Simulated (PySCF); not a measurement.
2-methylidenecyclopent-3-en-1-one (C6H6O), SMILES C=C1C=CCC1=O. Heavy atoms are numbered as in [CH2:1]=[C:2]1[CH:3]=[CH:4][CH2:5][C:6]1=[O:7]. Hydrogens are named by the atom that carries them.

Coordinates come from a PBE-D3(BJ)/def2-SVP optimisation. The values are those of a single conformer.

All values below come from PBE/def2-TZVP run with PySCF.

ESP charges are fitted to the potential on shells at 1.4 to 2.0 van der Waals radii. Atomic charges (e), one atom of each kind:

| atom | IAO | meta-Löwdin | ESP fit | Mulliken |
|---|---|---|---|---|
| C1 (CH2) | -0.28 | -0.23 | -0.58 | -0.26 |
| C2 | ___ | -0.04 | 0.27 | 0.07 |
| C3 (CH) | ___ | -0.13 | -0.41 | -0.15 |
| C4 (CH) | -0.14 | -0.11 | -0.04 | -0.17 |
| C5 (CH2) | -0.33 | -0.27 | -0.36 | -0.07 |
| C6 | 0.36 | 0.35 | 0.54 | 0.08 |
| O7 | -0.39 | -0.38 | -0.48 | -0.24 |
| H on C1 | ___ | 0.14 | 0.21 | 0.15 |
| H on C3 | ___ | 0.13 | 0.20 | 0.11 |
| H on C4 | 0.16 | 0.13 | 0.13 | 0.12 |
| H on C5 | ___ | 0.14 | 0.15 | 0.12 |

Question: Some entries are withheld; supply them. (An estimate is asked for; the answer gives what the named calculation found.)

Answer: 
- C2, IAO: -0.05
- C3 (CH), IAO: -0.16
- H on C1, IAO: 0.17
- H on C3, IAO: 0.16
- H on C5, IAO: 0.17

Computed Mayer and Wiberg (Löwdin basis) orders of the bonds:
```
bond   Mayer  Wiberg
-----  -----  ------
C1–C2   1.71    1.92
C2–C3   1.04    1.24
C3–C4   1.78    1.88
C4–C5   1.02    1.22
C2–C6   0.95    1.08
C5–C6   1.01    1.12
C6–O7   2.16    2.65
```
